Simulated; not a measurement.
Input (B2GP-PLYP/def2-TZVPD):

Input:
```yaml
crystal:
  periodic: [false, false, false]
  atoms:
    - {symbol: Mg, position_ang: [0.50444722, 0.11252104, 0.03963548]}
    - {symbol: F, position_ang: [-0.52263950, 1.12999855, -1.07573318]}
    - {symbol: F, position_ang: [-0.14995679, -1.28002660, 1.02288586]}
basis:
  gaussian:
    orbitals: def2-TZVPD
hamiltonian:
  xc: {name: B2GP-PLYP}
total_charge: -1
magnetization: {spin_polarized: true, initial_magnetization: 1}
correlation: {electrons: outside_noble_gas}
```

Output:

```
Functional definition: B2GP-PLYP
integrals: 0.08 GiB planned
822 factors; integrals over basis functions are off by at most 6.0e-4 eV
mean field: 0.49 GiB planned
mean field evaluation 1: about -10870.4738 eV, gradient 8.3e0 eV
mean field evaluation 2: about -10870.5158 eV, gradient 8.1e0 eV
mean field evaluation 4: about -10871.1054 eV, gradient 1.9e0 eV
mean field evaluation 8: about -10871.1428 eV, gradient 2.3e-1 eV
mean field evaluation 16: about -10871.1439 eV, gradient 3.2e-4 eV
mean field -10871.14386987 eV, -399.5071684917 hartree, gradient 4.9e-6 eV, S^2 0.750347; 0 other end points of the search recorded, 0 dependent functions left out
7 core orbitals not correlated
reference -10871.14398210 eV, -399.5071726160 hartree; 9, 8 occupied and 99, 100 virtual orbitals, 822 factors
second order -17.30738813 eV of doubles, -0.00000000 eV of singles
Total energy: -10877.37464182 eV, -399.7361451377 hartree
```
